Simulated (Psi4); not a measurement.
CH3F3Si (SMILES FC(F)(F)[SiH3]), singlet, at a GFN2-xTB geometry.

Input for Psi4:
```
memory 2 GB

molecule mol {
0 1
Si    1.522749    0.256040   -0.050269
C    -0.397339   -0.066810    0.013117
F    -1.029883    0.729457    0.898820
F    -0.700766   -1.332487    0.366127
F    -0.999882    0.143909   -1.174807
H     1.642097    1.661248   -0.420669
H     2.012679   -0.669237   -1.065100
H     1.985550   -0.043628    1.299569
}

set {
  basis def2-svp
  reference rhf
  freeze_core true
}

energy('mp4')
print_variables()
```

Question: Give the total energy at the level Psi4 with MP4/def2-SVP.

Answer: -627.325638 Ha

Question: What is the computed nuclear repulsion energy (MP4/def2-SVP)?

Answer: 250.6413 Eh

Question: What is the computed MP2 correlation energy (MP4/def2-SVP)?

Answer: -0.7809 Eh

Question: What number of basis functions does MP4/def2-SVP give?

Answer: 89
